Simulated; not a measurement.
`CBSCC` + NH₃ → `CBSCN` + CH₄  (substitution at a C–C bond)

Computed with an electronic-structure code on PBE0-D4/def2-TZVP structures; ΔE is electronic, products minus reactants. CBS: MP2 limit from def2 TZ/QZ plus the TZ coupled-cluster correction, frozen cores. This one scheme is used for every species. Functionals use def2-TZVPP. B3LYP here is the variant with VWN-RPA as its local correlation; programs differ in this. Each species was taken in one conformer, which may not be the lowest.

| level | ΔE (kJ/mol) | difference from CCSD(T)/CBS |
| --- | --- | --- |
| PBE-D4 | 10.2 | -11.0 |
| r2SCAN-D4 | 12.0 | -9.2 |
| PBE0-D4 | 14.6 | -6.6 |
| B3LYP-D4 | 12.1 | -9.1 |
| ωB97M-V | 16.7 | -4.5 |
| PBE | 10.2 | -11.0 |
| PBE0 | 14.6 | -6.6 |
| B3LYP | 12.2 | -9.0 |
| HF/def2-TZVPP | 18.7 | -2.5 |
| MP2/def2-TZVPP | 20.8 | -0.4 |
| SCS-MP2/def2-TZVPP | 20.0 | -1.2 |
| CCSD(T)/def2-TZVPP | 18.8 | -2.4 |
| MP2/def2-QZVPP | 22.4 | 1.2 |
| HF/CBS(def2) | 19.5 | -1.7 |
| MP2/CBS(def2) | 23.2 | 2.0 |
| CCSD/CBS(def2) | 22.5 | 1.3 |
| CCSD(T)/CBS | 21.2 | 0 |

Largest T1 diagnostic among the species: 0.013.

From PBE to PBE0 (25 % exact exchange), in def2-TZVPP and without D4, ΔE moves by +4.4 kJ/mol.

CCSD(T)/CBS has its own doubt, a few kJ/mol and more with outer-core shells, so smaller differences from it don't rank the levels.

Wall-clock times of runs on species here (4 to 14 atoms): B97M-V/def2-TZVPP single point (2 runs), 1 to 1.2 s each on 2 threads; CCSD(T)/def2-TZVPP single point (4 runs), 0.55 s to 5.7 min each on 2 to 4 threads. They ran on various AMD EPYC and Arm Neoverse processors (where recorded). Some hosts were shared, and the program was a development build.
